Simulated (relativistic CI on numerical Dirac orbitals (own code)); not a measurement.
Slater and spin-orbit integrals, Rn⁷⁶⁺

Computed by Dirac-Coulomb-Breit CI, orbitals from a KLI potential per configuration, QED by a radiative potential, unscaled Slater integrals (own radial code, finite nucleus).

Slater integrals F^k, G^k are unscaled and averaged over j, outside the closed core 1s2; ζ comes from projecting the Hamiltonian with its Breit term on Σ l·s of the shell.

- 2s2.2p5.3s: ζ(2p) = 1.5113e+07, G^1(2p,3s) = 183390 cm⁻¹; <r>(2p) = 0.05596, <r^2>(2p) = 0.003853, <r>(3s) = 0.1482, <r^2>(3s) = 0.02521 (bohr units).
- 2s2.2p5.3p: ζ(2p) = 1.5112e+07, F^2(2p,3p) = 474640, G^0(2p,3p) = 195710, G^2(2p,3p) = 209070, ζ(3p) = 4.2266e+06 cm⁻¹; <r>(2p) = 0.05598, <r^2>(2p) = 0.003856, <r>(3p) = 0.1467, <r^2>(3p) = 0.02505 (bohr units).
- 2s2.2p5.3d: ζ(2p) = 1.5124e+07, F^2(2p,3d) = 600580, G^1(2p,3d) = 561570, G^3(2p,3d) = 324350, ζ(3d) = 570850 cm⁻¹; <r>(2p) = 0.05598, <r^2>(2p) = 0.003856, <r>(3d) = 0.1303, <r^2>(3d) = 0.01953 (bohr units).

Averages of the first 10 configurations, taken without configuration mixing, which lowers the lowest level and can move excited configurations by several eV; other configurations of the list can lie among them:

| Configuration | Parity | States | Average energy above the lowest level (eV) |
| --- | --- | --- | --- |
| 2s2.2p6 | even | 1 | 1.1 |
| 2s2.2p5.3s | odd | 12 | 12207.7 |
| 2s2.2p5.3p | even | 36 | 12922.6 |
| 2s2.2p5.3d | odd | 60 | 13491.4 |
| 2s.2p6.3s | even | 4 | 14708.7 |
| 2s.2p6.3p | odd | 12 | 15415.9 |
| 2s.2p6.3d | even | 20 | 15984.9 |
| 2s2.2p5.4s | odd | 12 | 17006.8 |
| 2s2.2p5.4p | even | 36 | 17300.2 |
| 2s2.2p5.4d | odd | 60 | 17529.8 |

Cost: the calculation behind this took 1.1 s of wall time on one thread (processor not recorded).
